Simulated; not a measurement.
All-electron atom: P V in [He] 2s2 2p5 3s2 (not the ground configuration). Method: scalar-relativistic Kohn-Sham, LDA (Slater exchange, Perdew-Wang correlation), spin-polarised, spherical densities, finite nucleus; open shells are filled with parallel spins first; Fermi nuclear charge, rms radius 3.1889 fm; computed with a radial shooting solver on a logarithmic mesh with Libxc functionals.

Normalised radial functions P(r) = r R(r), r in bohr:

r         1s down    2s up   2p up
0.005934   0.6204   0.1737  0.0039
0.00669    0.6912   0.1934  0.0050
0.007483   0.7634   0.2136  0.0062
0.008437   0.8480   0.2371  0.0077
0.009437   0.9337   0.2610  0.0096
0.01064    1.0333   0.2886  0.0121
0.0119     1.1334   0.3163  0.0149
0.01342    1.2483   0.3480  0.0187
0.01501    1.3626   0.3794  0.0231
0.01692    1.4919   0.4147  0.0289
0.01893    1.6185   0.4489  0.0355
0.02134    1.7591   0.4866  0.0443
0.02387    1.8935   0.5220  0.0543
0.02691    2.0389   0.5595  0.0675
0.0301     2.1735   0.5931  0.0824
0.03394    2.3133   0.6263  0.1017
0.03796    2.4360   0.6533  0.1235
0.04246    2.5475   0.6747  0.1494
0.04788    2.6496   0.6895  0.1825
0.05355    2.7239   0.6934  0.2192
0.06038    2.7758   0.6844  0.2653
0.06753    2.7934   0.6610  0.3154
0.07614    2.7746   0.6172  0.3774
0.08517    2.7186   0.5562  0.4433
0.09603    2.6154   0.4671  0.5229
0.1074     2.4785   0.3604  0.6053
0.1211     2.2911   0.2200  0.7016
0.1355     2.0827   0.0656  0.7978
0.1527     1.8316  -0.1225  0.9053
0.1708     1.5808  -0.3150  1.0072
0.1926     1.3065  -0.5326  1.1141
0.2154     1.0570  -0.7381  1.2073
0.2429     0.8087  -0.9500  1.2947
0.2717     0.6036  -1.1291  1.3593
0.3063     0.4194  -1.2885  1.4046
0.3426     0.2832  -1.3965  1.4199
0.3863     0.1745  -1.4596  1.4037
0.4321     0.1040  -1.4647  1.3564
0.4833     0.0577  -1.4172  1.2787
0.5449     0.0282  -1.3128  1.1650
0.6095     0.0131  -1.1741  1.0356
0.6872     0.0052  -0.9953  0.8805
0.7686     0.0020  -0.8150  0.7291
0.8667     0.0006  -0.6241  0.5700
0.9694     0.0002  -0.4611  0.4329
1.093      0.0000  -0.3131  0.3055
1.222      0.0000  -0.2046  0.2087
1.378      0.0000  -0.1201  0.1298
1.542      0.0000  -0.0675  0.0777
1.738      0.0000  -0.0331  0.0412
1.944      0.0000  -0.0154  0.0208
2.192      0.0000  -0.0060  0.0090
2.452      0.0000  -0.0022  0.0037
2.765      0.0000  -0.0007  0.0012
3.092      0.0000  -0.0002  0.0004
3.486      0.0000  0.0000  0.0001
3.9        0.0000  0.0000  0.0000
4.397      0.0000  0.0000  0.0000
4.918      0.0000  0.0000  0.0000

1s down: eigenvalue -2167.6 eV, 0 radial nodes, <r> = 0.104 bohr, 90 % of the charge inside 0.185 bohr. 2s up: eigenvalue -252.17 eV, 1 radial node at r = 0.141 bohr, <r> = 0.506 bohr, 90 % of the charge inside 0.791 bohr. 2p up: eigenvalue -205.53 eV, 0 radial nodes, <r> = 0.463 bohr, 90 % of the charge inside 0.767 bohr.

Time and hardware: the calculation behind this took 0.08 s of wall time on one thread (processor not recorded).
